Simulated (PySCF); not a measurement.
Ga2(mu-NH2)2(Me)4 (C₄H₁₆Ga₂N₂), SMILES [CH3][Ga]([CH3])[NH2].[CH3][Ga]([CH3])[NH2] (of the two monomers; the molecule is their bridged dimer), neutral, multiplicity 1.

Geometry optimised at B3LYP-D3(BJ)/def2-SVP. The isomer is the one that the SMILES or the coordinates give; other isomers of the formula were not compared. One conformer was computed; it need not be the lowest.

All values below come from PySCF with B3LYP-D3(BJ)/def2-SVP.

Frequencies are harmonic and unscaled.

### Question
Give all harmonic wavenumbers and intensities. (The exact figures need the calculation; the answer reports its results.)

### Answer

| mode | ν (cm⁻¹) | IR (km/mol) | moving atoms (share of kinetic energy) |
|---|---|---|---|
| 1 | 23 | 1.6 | C 59 %, H 28 %, N 13 % |
| 2 | 88 | 0.0 | C 60 %, H 40 % |
| 3 | 99 | 0.0 | H 98 % |
| 4 | 99 | 0.0 | H 92 %, C 8 % |
| 5 | 100 | 0.0 | H 97 % |
| 6 | 100 | 0.1 | H 97 % |
| 7 | 105 | 0.0 | C 41 %, Ga 38 %, H 21 % |
| 8 | 114 | 0.0 | C 64 %, H 31 % |
| 9 | 135 | 9.1 | C 49 %, H 33 %, Ga 16 % |
| 10 | 139 | 5.0 | C 43 %, H 35 %, Ga 17 % |
| 11 | 142 | 0.0 | Ga 42 %, C 30 %, H 27 % |
| 12 | 181 | 0.0 | N 47 %, H 39 %, C 14 % |
| 13 | 200 | 0.9 | H 42 %, N 38 %, Ga 12 %, C 9 % |
| 14 | 214 | 0.0 | Ga 79 %, C 8 %, H 8 % |
| 15 | 393 | 0.0 | N 71 %, H 17 %, Ga 12 % |
| 16 | 445 | 88.7 | N 64 %, H 20 %, Ga 16 % |
| 17 | 452 | 42.5 | N 69 %, Ga 18 %, H 13 % |
| 18 | 524 | 0.0 | N 69 %, C 17 %, H 13 % |
| 19 | 526 | 30.5 | C 73 %, H 21 % |
| 20 | 535 | 0.0 | C 54 %, H 18 %, N 15 %, Ga 13 % |
| 21 | 550 | 0.0 | H 79 %, N 20 % |
| 22 | 566 | 11.6 | C 40 %, H 40 %, Ga 11 %, N 9 % |
| 23 | 574 | 0.0 | C 57 %, Ga 23 %, H 19 % |
| 24 | 597 | 61.0 | H 59 %, C 21 %, Ga 12 %, N 8 % |
| 25 | 645 | 0.0 | H 87 %, C 13 % |
| 26 | 646 | 0.0 | H 87 %, C 13 % |
| 27 | 696 | 0.0 | H 77 %, C 17 % |
| 28 | 706 | 0.0 | H 81 %, C 18 % |
| 29 | 721 | 145.5 | H 70 %, C 13 %, N 12 % |
| 30 | 739 | 117.6 | H 74 %, C 21 % |
| 31 | 746 | 92.0 | H 77 %, C 21 % |
| 32 | 757 | 0.0 | H 76 %, C 21 % |
| 33 | 805 | 0.0 | H 95 % |
| 34 | 819 | 0.0 | H 77 %, N 21 % |
| 35 | 823 | 0.0 | H 94 % |
| 36 | 826 | 343.5 | H 78 %, N 21 % |
| 37 | 1219 | 0.0 | H 79 %, C 20 % |
| 38 | 1221 | 9.0 | H 81 %, C 19 % |
| 39 | 1222 | 31.0 | H 80 %, C 20 % |
| 40 | 1223 | 0.0 | H 81 %, C 19 % |
| 41 | 1433 | 0.0 | H 95 % |
| 42 | 1435 | 0.0 | H 95 % |
| 43 | 1436 | 0.0 | H 95 % |
| 44 | 1438 | 1.0 | H 95 % |
| 45 | 1439 | 0.0 | H 95 % |
| 46 | 1441 | 0.0 | H 96 % |
| 47 | 1441 | 0.0 | H 95 % |
| 48 | 1443 | 3.5 | H 95 % |
| 49 | 1546 | 65.0 | H 91 %, N 9 % |
| 50 | 1557 | 0.0 | H 93 % |
| 51 | 3018 | 0.0 | H 97 % |
| 52 | 3018 | 48.2 | H 97 % |
| 53 | 3019 | 6.2 | H 97 % |
| 54 | 3019 | 0.0 | H 97 % |
| 55 | 3105 | 0.0 | H 91 %, C 9 % |
| 56 | 3105 | 67.9 | H 91 %, C 9 % |
| 57 | 3106 | 8.8 | H 91 %, C 9 % |
| 58 | 3106 | 0.0 | H 91 %, C 9 % |
| 59 | 3110 | 0.0 | H 91 %, C 9 % |
| 60 | 3110 | 0.0 | H 91 %, C 9 % |
| 61 | 3111 | 0.0 | H 91 %, C 9 % |
| 62 | 3111 | 57.5 | H 91 %, C 9 % |
| 63 | 3500 | 0.0 | H 96 % |
| 64 | 3501 | 17.9 | H 96 % |
| 65 | 3577 | 0.0 | H 92 %, N 8 % |
| 66 | 3577 | 21.5 | H 92 %, N 8 % |
